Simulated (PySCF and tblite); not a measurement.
Results of a calculation; reference values are marked as such.
C4H3F3O2, numbered as in [CH3:1][O:2][C:3](=[O:4])[C:5]([F:6])=[C:7]([F:8])[F:9].

First level. Conformers came from 90 starts (ETKDG and KDG, MMFF94s, GFN2-xTB); geometries are GFN2-xTB. Weights use CAM-B3LYP-D3(BJ)/pcSseg-1 (IEF-PCM, tetrahydrofuran) energies plus GFN2-xTB zero-point and thermal terms (modes under about 200 cm⁻¹ blended into free rotors). Symmetry numbers and mirror images are counted. Conformers within 2.5 kcal/mol (GFN2-xTB free energy) were kept, 10 at most. GIAO shieldings: CAM-B3LYP/pcSseg-1 (IEF-PCM, tetrahydrofuran). Shifts are against TMS (¹H), TMS (¹³C) at the same level. Run with PySCF (density fitting) and tblite.

It gives, at 298.15 K, with 2 conformers (largest weight 60 %): ¹H: 4.28 (H1, 3H) ppm. ¹³C: 178.8 (C7), 172.6 (C3), 136.5 (C5), 56.5 (C1) ppm.

Second level: GFN2-xTB geometries, energies PBE0-D3(BJ)/pcSseg-1 (IEF-PCM, acetone), shieldings PBE0/pcSseg-1 (IEF-PCM, acetone), on up to 4 of the same conformers.

(1) How do the averaged shifts change?

The minima are those of GFN2-xTB; planar forms about aryl–S or allylic bonds may be saddles in DFT. Shifts are unscaled: against experiment ¹³C can be off by 15 ppm or more and ¹H by 0.8 ppm.

Answers

(1) 
```csv
signal,first,second,change (ppm)
H1,4.28,4.25,-0.03
C1,56.5,55.9,-0.5
C3,172.6,168.9,-3.7
C5,136.5,133.2,-3.2
C7,178.8,174.7,-4.1
```

The largest weight becomes 58 %.


Conformer gaps in pcSseg-1 on xTB geometries can be 2 kcal/mol off for S=O, P=O and other polar bonds.
